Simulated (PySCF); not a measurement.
**Telling isomers of C$_{5}$H$_{9}$NOSi apart by NMR**

How the numbers were obtained: shielding tensors at PBE0/pcSseg-1 (GIAO), coordinates at the GFN2-xTB level, in PySCF 2.14.0 with density-fitted response routines (single conformer, relativity neglected, averaged over atoms made equivalent by symmetry, fast rotation or ring inversion, gas phase).

Referencing at the same level of theory: 1H (σref 31.72), 13C (σref 186.93) vs TMS. Where no couplings were computed, multiplicities follow the n + 1 count of equivalent neighbours, and m marks all less simple cases (inequivalent or close neighbours, rings, F or P nearby). Shifts are as computed. Against solution values, carbons near 30 ppm lie about +3 ppm off and those near 130 ppm about +5 ppm. Of 1309 compounds with measured shifts, 239 miss one by over three times the rms of a fit or turn the order of signals round; such compounds aren't used in these exercises. OH and NH positions are gas-phase values without hydrogen bonding to other molecules.

(1) Tabulate the signals of `Cc1ccoc1N[SiH3]`, `CO/C(C#N)=C/[SiH2]C`, `C#C/C(=N\[SiH3])[C@@H](C)O`, `C#C[SiH2]OC/C=N\C` and their relative energies.

(2) What is the quickest way to tell Cc1ccoc1N[SiH3] from C#C/C(=N\[SiH3])[C@@H](C)O?

(3) What is the quickest way to tell CO/C(C#N)=C/[SiH2]C from C#C/C(=N\[SiH3])[C@@H](C)O?

(4) What is the quickest way to tell C#C/C(=N\[SiH3])[C@@H](C)O from C#C[SiH2]OC/C=N\C?

Results:

(1) 
```json
{"SMILES": "Cc1ccoc1N[SiH3]", "carbon types": "2×C 2×CH 1×CH3", "δC": "157.5, 136.0, 120.9, 95.3, 11.0", "δH": "7.02 (m, 1H), 6.44 (m, 1H), 4.86 (s, 3H), 2.96 (br s, 1H), 2.02 (s, 3H)", "E rel. (kcal/mol)": "0.0"}
{"SMILES": "CO/C(C#N)=C/[SiH2]C", "carbon types": "2×C 1×CH 2×CH3", "δC": "151.3, 119.4, 110.4, 55.7, -6.6", "δH": "4.94 (t, 1H), 4.64 (m, 2H), 3.76 (s, 3H), 0.27 (t, 3H)", "E rel. (kcal/mol)": "26.4"}
{"SMILES": "C#C/C(=N\\[SiH3])[C@@H](C)O", "carbon types": "2×C 2×CH 1×CH3", "δC": "176.5, 96.2, 80.7, 78.1, 26.0", "δH": "5.09 (s, 3H), 4.52 (q, 1H), 3.92 (br s, 1H), 3.24 (s, 1H), 1.37 (d, 3H)", "E rel. (kcal/mol)": "49.3"}
{"SMILES": "C#C[SiH2]OC/C=N\\C", "carbon types": "1×C 2×CH 1×CH2 1×CH3", "δC": "173.9, 104.3, 87.0, 64.0, 39.9", "δH": "8.02 (t, 1H), 5.05 (d, 2H), 4.48 (d, 2H), 3.45 (s, 3H), 2.03 (t, 1H)", "E rel. (kcal/mol)": "43.8"}
```

Energies are electronic energies at PBE0/pcSseg-1 on these geometries, without zero-point or thermal terms, each for the one conformer computed, which needn't be the lowest.

(2) Both give the same number of carbon signals, with the same numbers of each carbon type, so the positions decide. The first has an aromatic CH next to the ring oxygen at 136.0 ppm, the second an sp3 CH bonded to O at 78.1 ppm. Their most deshielded carbons lie at 157.5 and 176.5 ppm. In the proton spectra the most deshielded non-exchanging signals are 7.02 (m, 1H) and 5.09 (s, 3H).

(3) Both give the same number of carbon signals, but DEPT or the intensities differ. The first has a nitrile carbon (C) at 119.4 ppm, the second an alkyne carbon (C) at 80.7 ppm. Their most deshielded carbons lie at 151.3 and 176.5 ppm.

(4) Both give the same number of carbon signals, but DEPT or the intensities differ. The first has a C=N carbon (C) at 176.5 ppm, the second a C=N carbon (CH) at 173.9 ppm. In the proton spectra the most deshielded non-exchanging signals are 5.09 (s, 3H) and 8.02 (t, 1H).

Cost: 4 timed runs behind this (PBE0/pcSseg-1 NMR shielding; inputs of 17 atoms) took 55 to 71 s of wall time each, on one thread of Arm Neoverse N1. The hosts were shared with other jobs.
